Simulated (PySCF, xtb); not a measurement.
Al2(mu-F)2(Cl)4 (Al2Cl4F2), SMILES [F][Al]([Cl])[Cl].[F][Al]([Cl])[Cl] (of the two monomers; the molecule is their bridged dimer), neutral, multiplicity 1.

Harmonic wavenumbers (cm⁻¹) from GFN2-xTB (xtb) at its own minimum, in rising order: 28, 46, 76, 100, 108, 138, 141, 153, 222, 242, 260, 360, 372, 413, 446, 501, 680, 696.

What does PBE-D3(BJ)/def2-SVP (PySCF) give at its own minimum? (The exact figures need the calculation; the answer reports its results.)

34, 54, 98, 119, 136, 138, 175, 193, 269, 291, 412, 438, 484, 554, 588, 631, 647, 653. Paired by order, the mean absolute difference is 60 cm⁻¹ and the zero-point energies are 7.1 and 8.5 kcal/mol.
